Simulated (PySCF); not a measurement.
## The 2-electron isoelectronic series, non-relativistic

All values are computed (PySCF 2.14, energy differences of UHF-based or UKS calculations, no spin-orbit coupling). Each ion has its own even-tempered basis scaled to its charge (17s8p4d4f3g2h for the first); frozen: nothing. Ionisation energies in eV, correlation energies of the ion in mhartree.

| ion | configuration | UHF | LDA | PBE | PBE0 | r2SCAN | MP2 (all electrons) | E_corr MP2 | NIST (with spin-orbit, Breit and QED) |
| --- | --- | --- | --- | --- | --- | --- | --- | --- | --- |
| B³⁺ | 1s2 (1S) | 258.13 | 256.43 | 258.72 | 258.84 | 259.41 | 259.28 | -42.1 | 259.37 (t) |
| Al¹¹⁺ | 1s2 (1S) | 2081.3 | 2071.0 | 2080.5 | 2081.0 | 2082.6 | 2082.5 | -44.5 | 2086.0 (t) |
| Sc¹⁹⁺ | 1s2 (1S) | 5646.0 | 5626.6 | 5643.7 | 5644.6 | 5647.3 | 5647.2 | -45.0 | 5674.9 (t) |
| Dy⁶⁴⁺ | 1s2 (1S) | 58146.9 | 58074.5 | 58136.7 | 58139.5 | 58148.3 | 58148.2 | -45.7 | 61736.62 ± 0.1 (t) |
| Ho⁶⁵⁺ | 1s2 (1S) | 59939.5 | 59865.9 | 59929.0 | 59931.9 | 59940.8 | 59940.7 | -45.8 | 63772.42 ± 0.11 (t) |
| W⁷²⁺ | 1s2 (1S) | 73249.2 | n/a | n/a | n/a | n/a | 73250.5 | n/a | 79181.94 ± 0.19 (t) |
| Ir⁷⁵⁺ | 1s2 (1S) | 79361.6 | 79276.1 | 79349.4 | 79352.7 | 79363.0 | 79362.9 | -45.9 | 86442.44 ± 0.25 (t) |
| Bh¹⁰⁵⁺ | 1s2 (1S) | 153954.8 | 153833.4 | 153937.2 | 153941.9 | 153956.2 | 153956.0 | -45.9 | 187260 ± 12 (t) |

Each ion has its own basis, which adds noise of up to about 0.1 % along the series.

NIST values marked (s) are semi-empirical, (t) theoretical. Open shells are high-spin determinants of the terms that Hund's rules give.

All relativistic terms are absent from the calculated values; where these lie close to NIST, scalar and spin-orbit shifts of opposite sign can cancel.
